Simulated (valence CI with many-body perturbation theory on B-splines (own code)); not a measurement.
## Forbidden lines of Ra XLVII

Method: configuration interaction combined with many-body perturbation theory (CI+MBPT): six valence electrons over a frozen Dirac-Fock core [Kr], radial functions for each j: 7 s, 7 p, 8 d, 6 f, 4 g, 1 h, with the one-electron correlation potential Σ1 (screened to all orders), the two-electron term Σ2, the three-electron term Σ3, Breit, model QED; selected single and double excitations, second order for the rest, scaled by the run's own slope (own B-spline code, finite nucleus).

The last digits are not significant, and no measured levels were compared; by estimate large intervals hold to a few tenths of a per cent, small ones and those within an open d or f shell to about a per cent. Among the levels kept, up to 690 cm⁻¹ of a level comes from second order outside the variational space, and about a tenth of that is noise between levels of different J, which matters for small intervals. The list stops below the first excitations out of the core. Only levels of the ground parity were solved; by the run's estimate the other parity begins above the list, which can be wrong where configurations are misplaced.

Lines 1 to 50 of 108 in falling wavelength, among levels below 1376700 cm⁻¹, chosen from the decays that carry over 1 % of a level's rate. Wavelengths and rates use the calculated energies. Electric multipoles are in the length gauge with retardation, E1 and E2 with the static RPA response of the core. M1 uses the relativistic operator with retardation. Weak lines are less certain than strong ones. Lines between different terms over intervals too small for the method are left out, as are lines whose strength nearly cancels. The highest levels of a list are the least certain.

Levels are named by their leading jj configuration (3d3/2^4 stands for four electrons in 3d with j = 3/2), which in mixed levels can hold well under half, so a name can repeat and another be missing. Letters in brackets count levels of one name in rising energy.

| λ vac (nm) | Upper | Lower | Type | A (s⁻¹) | Branch % |
| --- | --- | --- | --- | --- | --- |
| 340.2 | (4d3/2^4 4d5/2^2) J=2 | (4d3/2^4 4d5/2^2) J=4 | E2 | 6.66e-03 | 100.0 |
| 180.2 | (4d3/2^3 4d5/2^3) J=4 [b] | (4d3/2^3 4d5/2^3) J=3 [b] | M1 | 3.28e+02 | 1.8 |
| 175.6 | (4d3/2^3 4d5/2^3) J=2 [b] | (4d3/2^3 4d5/2^3) J=3 [b] | M1 | 1.03e+03 | 1.2 |
| 134.4 | (4d3/2^4 4d5/2^2) J=0 | (4d3/2^4 4d5/2^2) J=2 | E2 | 2.59e+00 | 100.0 |
| 122.3 | (4d3/2^3 4d5/2^3) J=0 | (4d3/2^3 4d5/2^3) J=1 [a] | M1 | 6.60e+03 | 65.7 |
| 114.4 | (4d3/2^3 4d5/2^3) J=4 [b] | (4d3/2^3 4d5/2^3) J=5 | M1 | 7.40e+02 | 4.1 |
| 82.68 | (4d3/2^3 4d5/2^3) J=4 [b] | (4d3/2^3 4d5/2^3) J=4 [a] | M1 | 2.13e+03 | 11.7 |
| 78.42 | (4d3/2^3 4d5/2^3) J=2 [b] | (4d3/2^3 4d5/2^3) J=3 [a] | M1 | 4.90e+03 | 5.7 |
| 46.69 | (4d3/2^2 4d5/2^4) J=0 [b] | (4d3/2^2 4d5/2^4) J=1 | M1 | 2.43e+04 | 2.4 |
| 43.41 | (4d3/2^2 4d5/2^4) J=2 [a] | (4d3/2^3 4d5/2^3) J=1 [b] | M1 | 2.05e+04 | 1.1 |
| 41.39 | (4d3/2^2 4d5/2^4) J=0 [a] | (4d3/2^3 4d5/2^3) J=1 [b] | M1 | 5.68e+04 | 2.6 |
| 40.92 | (4d3/2^3 4d5/2^3) J=1 [a] | (4d3/2^4 4d5/2^2) J=0 | M1 | 1.22e+05 | 11.7 |
| 39.57 | (4d3/2^2 4d5/2^4) J=4 [a] | (4d3/2^3 4d5/2^3) J=4 [b] | M1 | 2.10e+04 | 1.4 |
| 38.96 | (4d3/2^2 4d5/2^4) J=3 [a] | (4d3/2^3 4d5/2^3) J=3 [c] | M1 | 1.87e+04 | 1.3 |
| 38.43 | (4d3/2^2 4d5/2^4) J=3 [a] | (4d3/2^3 4d5/2^3) J=2 [b] | M1 | 4.12e+04 | 2.9 |
| 36.87 | (4d3/2^2 4d5/2^4) J=5 | (4d3/2^3 4d5/2^3) J=4 [b] | M1 | 1.15e+05 | 12.9 |
| 35.46 | (4d3/2^2 4d5/2^4) J=2 [a] | (4d3/2^3 4d5/2^3) J=3 [b] | M1 | 2.08e+04 | 1.1 |
| 34.08 | (4d3/2^2 4d5/2^4) J=3 [b] | (4d3/2^3 4d5/2^3) J=2 [b] | M1 | 3.49e+04 | 3.5 |
| 33.91 | (4d3/2^2 4d5/2^4) J=3 [b] | (4d3/2^3 4d5/2^3) J=4 [b] | M1 | 1.97e+05 | 19.9 |
| 33.62 | (4d3/2^2 4d5/2^4) J=1 | (4d3/2^3 4d5/2^3) J=2 [b] | M1 | 1.72e+05 | 14.2 |
| 33.38 | (4d3/2^3 4d5/2^3) J=3 [a] | (4d3/2^4 4d5/2^2) J=2 | M1 | 2.38e+05 | 26.2 |
| 33.03 | (4d3/2^2 4d5/2^4) J=1 | (4d3/2^3 4d5/2^3) J=1 [b] | M1 | 1.86e+05 | 15.3 |
| 32.55 | (4d3/2 4d5/2^5) J=3 | (4d3/2^2 4d5/2^4) J=4 [c] | M1 | 2.03e+05 | 10.6 |
| 32.51 | (4d3/2^2 4d5/2^4) J=4 [b] | (4d3/2^3 4d5/2^3) J=3 [c] | M1 | 3.51e+04 | 4.7 |
| 32.45 | (4d3/2^2 4d5/2^4) J=4 [a] | (4d3/2^3 4d5/2^3) J=3 [b] | M1 | 5.59e+04 | 3.7 |
| 31.98 | (4d3/2^2 4d5/2^4) J=4 [b] | (4d3/2^3 4d5/2^3) J=4 [b] | M1 | 9.44e+03 | 1.3 |
| 31.84 | (4d3/2^2 4d5/2^4) J=2 [b] | (4d3/2^3 4d5/2^3) J=2 [b] | M1 | 2.80e+04 | 3.3 |
| 31.53 | (4d3/2^2 4d5/2^4) J=3 [a] | (4d3/2^3 4d5/2^3) J=3 [b] | M1 | 7.21e+04 | 5.0 |
| 31.52 | (4d3/2 4d5/2^5) J=2 | (4d3/2^2 4d5/2^4) J=2 [c] | M1 | 1.28e+05 | 6.3 |
| 31.37 | (4d3/2^3 4d5/2^3) J=1 [a] | (4d3/2^4 4d5/2^2) J=2 | M1 | 9.18e+05 | 88.3 |
| 31.31 | (4d3/2^2 4d5/2^4) J=2 [b] | (4d3/2^3 4d5/2^3) J=1 [b] | M1 | 1.39e+04 | 1.6 |
| 30.86 | (4d3/2^2 4d5/2^4) J=1 | (4d3/2^3 4d5/2^3) J=0 | M1 | 2.34e+05 | 19.3 |
| 30.85 | (4d3/2^2 4d5/2^4) J=3 [a] | (4d3/2^3 4d5/2^3) J=2 [a] | M1 | 1.96e+05 | 13.7 |
| 30.71 | (4d3/2 4d5/2^5) J=3 | (4d3/2^2 4d5/2^4) J=2 [c] | M1 | 3.29e+05 | 17.2 |
| 30.39 | (4d3/2^3 4d5/2^3) J=3 [a] | (4d3/2^4 4d5/2^2) J=4 | M1 | 6.71e+05 | 73.8 |
| 29.99 | (4d3/2^2 4d5/2^4) J=2 [a] | (4d3/2^3 4d5/2^3) J=1 [a] | M1 | 4.44e+05 | 23.1 |
| 29.93 | (4d3/2^3 4d5/2^3) J=4 [a] | (4d3/2^4 4d5/2^2) J=4 | M1 | 8.13e+05 | 100.0 |
| 29.40 | (4d3/2^2 4d5/2^4) J=4 [a] | (4d3/2^3 4d5/2^3) J=5 | M1 | 2.16e+05 | 14.1 |
| 29.01 | (4d3/2^2 4d5/2^4) J=0 [a] | (4d3/2^3 4d5/2^3) J=1 [a] | M1 | 2.09e+06 | 97.3 |
| 28.78 | (4d3/2^3 4d5/2^3) J=1 [b] | (4d3/2^4 4d5/2^2) J=0 | M1 | 3.63e+05 | 90.8 |
| 28.54 | (4d3/2^2 4d5/2^4) J=3 [b] | (4d3/2^3 4d5/2^3) J=3 [b] | M1 | 3.98e+05 | 40.2 |
| 28.36 | (4d3/2^2 4d5/2^4) J=2 [a] | (4d3/2^3 4d5/2^3) J=3 [a] | M1 | 1.43e+06 | 74.5 |
| 28.10 | (4d3/2^2 4d5/2^4) J=5 | (4d3/2^3 4d5/2^3) J=6 | M1 | 4.77e+05 | 53.7 |
| 28.04 | (4d3/2^2 4d5/2^4) J=2 [c] | (4d3/2^3 4d5/2^3) J=3 [c] | M1 | 4.08e+05 | 30.7 |
| 27.98 | (4d3/2^2 4d5/2^4) J=3 [b] | (4d3/2^3 4d5/2^3) J=2 [a] | M1 | 2.63e+05 | 26.6 |
| 27.89 | (4d3/2^2 4d5/2^4) J=5 | (4d3/2^3 4d5/2^3) J=5 | M1 | 2.44e+05 | 27.5 |
| 27.76 | (4d3/2^2 4d5/2^4) J=2 [c] | (4d3/2^3 4d5/2^3) J=2 [b] | M1 | 4.68e+05 | 35.1 |
| 27.67 | (4d3/2^2 4d5/2^4) J=1 | (4d3/2^3 4d5/2^3) J=2 [a] | M1 | 1.68e+05 | 13.9 |
| 27.53 | (4d3/2^3 4d5/2^3) J=2 [a] | (4d3/2^4 4d5/2^2) J=2 | M1 | 5.35e+05 | 99.8 |
| 27.52 | (4d3/2 4d5/2^5) J=2 | (4d3/2^2 4d5/2^4) J=2 [b] | M1 | 3.14e+05 | 15.5 |

Timing: the calculation behind this took 20 min of wall time on one thread of Intel Xeon at 2.3 GHz. The host was shared with other jobs.
